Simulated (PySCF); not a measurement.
Match the calculated data to a structure.

All candidates are C6H9NS.

- Dipole: 1.29 D [PBE0/pcSseg-1]
- 13C NMR: chemical shifts (computed TMS as zero) by class: 173.7 (1 C), 56.7 (3 C), 43.6 (1 C), 41.4 (1 C) ppm [GIAO PBE0/pcSseg-1]
- 1H NMR: chemical shifts (computed TMS as zero) by class: 10.94 (1 H), 8.01 (1 H), 2.07 (1 H), 1.71 (6 H) ppm [GIAO PBE0/pcSseg-1]
- NMR, other nuclei: isotropic shieldings of nuclei other than C and H, by class: -92 (1 N), 554 (1 S) ppm [GIAO PBE0/pcSseg-1]
- Rotational structure: rotational constants A, B, C: 5.412, 0.939, 0.920 GHz [GFN2-xTB]

The electronic properties come from PySCF, for the isolated species, density fitting. Levels stand in brackets. One conformer (not necessarily the lowest) at the GFN2-xTB geometry, without solvent, vibrations or thermal averaging. NMR classes are plain means over equivalent atoms (diastereotopic ones count apart unless rotation or inversion swaps them), as if these changed places fast.

Question: Which candidate is it?
A. `[H]/N=C\[C@]12C[C@](S)(C1)C2`
B. `CNc1ccsc1C`
C. `CC(=S)C1=CCNC1`

Answer: A. It is `[H]/N=C\[C@]12C[C@](S)(C1)C2`. Numbering: `[H]/[N:2]=[CH:3]\[C@:4]12[CH2:5][C@:6]([SH:7])([CH2:8]1)[CH2:9]2`. Its formula, C6H9NS, gives 3 degrees of unsaturation: 2 rings and 1 π bond in the structure found. 6 carbons fall into 4 classes; from least to most shielded: imine carbon [C3] (173.7 ppm), four-membered-ring carbon [C5/C8/C9] (56.7 ppm, 3 C, up to 6.6 ppm apart in this geometry), sp3 carbon at a ring junction [C4] (43.6 ppm), ring sp3 carbon bound to sulfur [C6] (41.4 ppm). Hydrogen classes from least to most shielded: 1 H on an imine nitrogen, N2 (10.94 ppm), 1 H on an imine carbon, C3 (8.01 ppm), 1 H on a thiol sulfur, S7 (2.07 ppm), 6 H on 3 four-membered-ring carbons, C5/C8/C9 (1.71 ppm). The other shieldings belong to: -92 ppm, imine nitrogen [N2]; 554 ppm, thiol sulfur [S7]. By its constants the optimised geometry is a nearly prolate symmetric top.

The others, at the same levels:
- `CNc1ccsc1C` fails: it has 6 carbon classes against 4; its computed 13C shifts are 149.7 (1 C), 128.9 (1 C), 119.8 (1 C), 115.5 (1 C), 34.9 (1 C), 13.4 (1 C) ppm, 1H shifts are 6.82 (1 H), 6.66 (1 H), 3.04 (3 H), 2.57 (1 H), 2.24 (3 H) ppm and rotational constant A is 2.948 GHz (against 5.412 GHz).
- `CC(=S)C1=CCNC1` fails: it has 6 carbon classes against 4; its computed 13C shifts are 248.9 (1 C), 157.4 (1 C), 142.7 (1 C), 62.3 (1 C), 61.7 (1 C), 39.4 (1 C) ppm, 1H shifts are 6.69 (1 H), 4.28 (2 H), 4.21 (2 H), 3.23 (3 H), 0.94 (1 H) ppm and rotational constant A is 3.432 GHz (against 5.412 GHz).

Each candidate is one conformer, not necessarily the lowest. Dipoles, sizes and rotational constants follow the conformer. The torsions of the flexible species, by atom-mapped SMILES:
- `[H]/[N:2]=[CH:3]\[C@:4]12[CH2:5][C@:6]([SH:7])([CH2:8]1)[CH2:9]2`: N2–C3–C4–C5 123°, H–S7–C6–C5 180°
- `[CH3:1][NH:2][c:3]1[cH:4][cH:5][s:6][c:7]1[CH3:8]`: C1–N2–C3–C4 24°

The conformers of `CC(=S)C1=CCNC1` aren't listed.

Run times: 4 timed runs behind this (inputs of 17 atoms) took 23 to 64 s of wall time each, on one thread of Arm Neoverse V2 (where recorded). Some hosts were shared, so the times are rough.
